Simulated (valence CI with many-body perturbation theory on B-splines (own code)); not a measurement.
**Lv CIII: what the settings do**

Computed by relativistic CI+MBPT: four valence electrons over a frozen Dirac-Fock core [Ne], radial functions for each j: 6 s, 6 p, 5 d, 3 f, 1 g, with the one-electron correlation potential Σ1, the two-electron term Σ2, the three-electron term Σ3, Breit, model QED; selected CI, second order for the rest, scaled by the run's own slope (own B-spline code, finite nucleus).

No measured spectrum was set against this ion. As an estimate, large intervals hold to a few tenths of a per cent, small ones and those within an open d or f shell to about a per cent. The start configuration was taken from a lighter ion of the sequence.

The reference run has the lowest level (3s^2 3p1/2^2) J=0 and an ionisation energy of 21401.8 eV. Its largest variational space holds 10000 state functions.

Levels are named by their leading jj configuration (3d3/2^4 stands for four electrons in 3d with j = 3/2), which in mixed levels can hold well under half, so a name can repeat and another be missing.

Changed runs:
A. screening of Σ1 on → off
B. scale of Σ2 1 → 0.5
C. scale of Σ1 1 → 0.9
D. correlating orbitals by l 3 3 3 2 1 → 2 2 1 1 0; natural orbitals for correlation on → off (bad on purpose)

Excitation energies of the reference run in eV, and shifts in cm⁻¹:

```tsv
Level	Reference	A	B	C	D
(3s^2 3p1/2 3p3/2) J=1	3670.5	+63	-2593	-719	-5833
(3s^2 3p1/2 3p3/2) J=2	3683.1	+63	-2429	-718	-5592
(3s 3p1/2^2 3p3/2) J=2	4002.9	+30	-1610	-251	-5930
(3s 3p1/2^2 3p3/2) J=1	4043.0	+39	-800	-271	-5382
(3s^2 3p1/2 3d3/2) J=2	4059.6	+71	-1288	-339	-6279
(3s^2 3p1/2 3d3/2) J=1	4157.0	+61	+2825	-321	-4633
(3s 3p1/2^2 3d3/2) J=1	4402.7	+38	0	+128	-6046
(3s 3p1/2^2 3d3/2) J=2	4417.6	+38	+126	+128	-5883
(3s^2 3p1/2 3d5/2) J=2	4736.4	+101	-19	-737	-7103
(3s^2 3p1/2 3d5/2) J=3	4741.9	+101	-425	-739	-6462
(3s 3p1/2^2 3d5/2) J=3	5070.1	+68	+985	-267	-6984
(3s 3p1/2^2 3d5/2) J=2	5099.0	+68	+986	-267	-6126
Ionisation energy (eV)	21401.8	+0.013	-0.44	-0.19	-1.6
```

Time and hardware: 4 timed runs behind this took 10 to 15 s of wall time each, on one thread of Arm Neoverse V1. The hosts were shared with other jobs.
